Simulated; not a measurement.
Reactions of `[CH3][AlH][CH]1CC1`.

Program: an electronic-structure code. Geometries: PBE0-D4/def2-TZVP. ΔE: electronic, gas phase. CCSD(T)/CBS adds triple-zeta CCSD(T) − MP2 to the extrapolated MP2 energy (def2 sets, frozen cores). This one scheme is used for every species. DFT in def2-TZVPP. def2 core potentials past Kr. For Ge, I outer-core shells are correlated without core-valence functions, which leaves a few kJ/mol of doubt a bond. Scalar relativity is left out up to krypton. Each species was taken in one conformer, which may not be the lowest.

```tsv
reaction	CCSD(T)/CBS(def2) (eV)
`[CH3][AlH][CH]1CC1` + HCl → `[CH3][AlH][Cl]` + `C1CC1`	-1.75
`[CH3][AlH][CH]1CC1` + `[SH][GeH3]` → `[CH3][AlH][S][GeH3]` + `C1CC1`	-1.32
`[CH3][AlH][CH]1CC1` + `N=C(O)CO` → `[CH3][AlH][C](=N)O` + `OCC1CC1`	0.07
`[CH3][AlH][CH]1CC1` + `BC` → `B[CH2][AlH][CH3]` + `C1CC1`	-0.36
`[CH3][AlH][CH]1CC1` + `NCC[SiH2]F` → `[CH3][AlH][CH2][SiH2]F` + `NCC1CC1`	?
`[CH3][AlH][CH]1CC1` + `C=CO[SiH2]C` → `[CH3][AlH][O][SiH2]C` + `C=CC1CC1`	-2.15
`[CH3][AlH][CH]1CC1` + `CO[SiH2]C#N` → `CO[SiH2][AlH][CH3]` + `N#CC1CC1`	?
`[CH3][AlH][CH]1CC1` + HI → `[CH3][AlH][I]` + `C1CC1`	-1.67
```

Question: Fill in the missing values. (Estimate.)

Answer: Computed: `[CH3][AlH][CH]1CC1` + `NCC[SiH2]F` → `[CH3][AlH][CH2][SiH2]F` + `NCC1CC1`: -0.32 eV; `[CH3][AlH][CH]1CC1` + `CO[SiH2]C#N` → `CO[SiH2][AlH][CH3]` + `N#CC1CC1`: +0.66 eV.

Largest T1 diagnostic: 0.014, for `[CH3][AlH][C](=N)O`.

Wall times of runs on species here (2 to 14 atoms): PBE0-D4/def2-TZVPP single point (22 runs), 0.2 to 23 s each on 2 to 4 threads, plus one NVIDIA H100 GPU for one of the runs; CCSD(T)/def2-TZVPP single point (22 runs), 0.25 s to 17 min each on 2 to 4 threads, plus one NVIDIA H100 GPU for one of the runs. They ran on various AMD EPYC, Arm Neoverse and Intel Xeon processors (where recorded). Some hosts and some GPUs were shared, and the program was a development build.
